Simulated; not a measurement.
Species: Fr XIII. Configuration: [Xe] 4f14 5d7.

Method: scalar-relativistic Kohn-Sham, exchange-only LDA, spin-polarised, spherical densities, point nucleus; open shells are filled with parallel spins first (spin-orbit coupling, left out, can overturn this in heavy ions); computed with a radial shooting solver on a logarithmic mesh with Libxc functionals.

Energy parts (eV):
part                   energy
total              -658399.76
kinetic             758822.90
electron-nucleus  -1640427.70
Hartree             234082.88
exchange            -10877.84

Orbitals (lengths in bohr, moments of r in powers of bohr; r(max) is where P^2 peaks):
1s up: occ. 1; eigenvalue (eV) -101541.3; <r^4> 2.621e-07; r(max) 0.008949; <1/r> 111.5; <r^2> 0.0003054
1s down: occ. 1; eigenvalue (eV) -101541.3; <r^4> 2.621e-07; r(max) 0.008949; <1/r> 111.5; <r^2> 0.0003054
2s up: occ. 1; eigenvalue (eV) -18738.67; <r^4> 0.00003688; r(max) 0.05253; <1/r> 26.24; <r^2> 0.004599
2s down: occ. 1; eigenvalue (eV) -18738.13; <r^4> 0.00003688; r(max) 0.05253; <1/r> 26.24; <r^2> 0.004598
2p up: occ. 3; eigenvalue (eV) -15869.75; <r^4> 0.00003196; r(max) 0.04427; <1/r> 22.50; <r^2> 0.004007
2p down: occ. 3; eigenvalue (eV) -15869.28; <r^4> 0.00003196; r(max) 0.04427; <1/r> 22.50; <r^2> 0.004007
3s up: occ. 1; eigenvalue (eV) -4769.123; <r^4> 0.001310; r(max) 0.1483; <1/r> 9.702; <r^2> 0.02949
3s down: occ. 1; eigenvalue (eV) -4768.820; <r^4> 0.001310; r(max) 0.1483; <1/r> 9.702; <r^2> 0.02949
3p up: occ. 3; eigenvalue (eV) -3961.020; <r^4> 0.001508; r(max) 0.1498; <1/r> 8.636; <r^2> 0.03104
3p down: occ. 3; eigenvalue (eV) -3960.702; <r^4> 0.001507; r(max) 0.1498; <1/r> 8.637; <r^2> 0.03104
3d up: occ. 5; eigenvalue (eV) -3200.232; <r^4> 0.001158; r(max) 0.1221; <1/r> 8.065; <r^2> 0.02575
3d down: occ. 5; eigenvalue (eV) -3199.796; <r^4> 0.001158; r(max) 0.1221; <1/r> 8.065; <r^2> 0.02575
4s up: occ. 1; eigenvalue (eV) -1299.753; <r^4> 0.02741; r(max) 0.3315; <1/r> 4.214; <r^2> 0.1382
4s down: occ. 1; eigenvalue (eV) -1299.183; <r^4> 0.02739; r(max) 0.3315; <1/r> 4.214; <r^2> 0.1382
4p up: occ. 3; eigenvalue (eV) -1035.057; <r^4> 0.03731; r(max) 0.3519; <1/r> 3.750; <r^2> 0.1596
4p down: occ. 3; eigenvalue (eV) -1034.477; <r^4> 0.03725; r(max) 0.3519; <1/r> 3.751; <r^2> 0.1596
4d up: occ. 5; eigenvalue (eV) -748.9306; <r^4> 0.04801; r(max) 0.3559; <1/r> 3.386; <r^2> 0.1759
4d down: occ. 5; eigenvalue (eV) -748.2523; <r^4> 0.04784; r(max) 0.3559; <1/r> 3.387; <r^2> 0.1757
4f up: occ. 7; eigenvalue (eV) -438.0940; <r^4> 0.06206; r(max) 0.3132; <1/r> 3.030; <r^2> 0.1842
4f down: occ. 7; eigenvalue (eV) -437.3264; <r^4> 0.06141; r(max) 0.3131; <1/r> 3.033; <r^2> 0.1835
5s up: occ. 1; eigenvalue (eV) -410.2355; <r^4> 0.5154; r(max) 0.6990; <1/r> 1.876; <r^2> 0.6077
5s down: occ. 1; eigenvalue (eV) -407.3555; <r^4> 0.5117; r(max) 0.6976; <1/r> 1.882; <r^2> 0.6053
5p up: occ. 3; eigenvalue (eV) -329.2751; <r^4> 0.8092; r(max) 0.7731; <1/r> 1.641; <r^2> 0.7575
5p down: occ. 3; eigenvalue (eV) -326.0165; <r^4> 0.8062; r(max) 0.7714; <1/r> 1.645; <r^2> 0.7554
5d up: occ. 5; eigenvalue (eV) -237.8734; <r^4> 1.507; r(max) 0.8774; <1/r> 1.381; <r^2> 1.020
5d down: occ. 2; eigenvalue (eV) -234.4290; <r^4> 1.517; r(max) 0.8758; <1/r> 1.382; <r^2> 1.022

The highest occupied level is 5d down at -234.43 eV. The density falls to 0.001 e/bohr^3 at r = 2.18 bohr. For comparison, the ionisation energy in NIST's Atomic Spectra Database is 245 eV (theoretical). In exact Kohn-Sham theory the highest level is minus the ionisation energy, but local and semilocal functionals leave it too shallow, through self-interaction and a potential that decays too fast; potentials with the right tail come closer. Summed over all electrons, <r^2> = 19.00 bohr^2, which gives a Langevin (diamagnetic) susceptibility term of -15 x 10^-6 cm^3/mol. Spin moment in Bohr magnetons: 3.

Timing: the calculation behind this took 0.3 s (wall time) on one thread (processor not recorded).
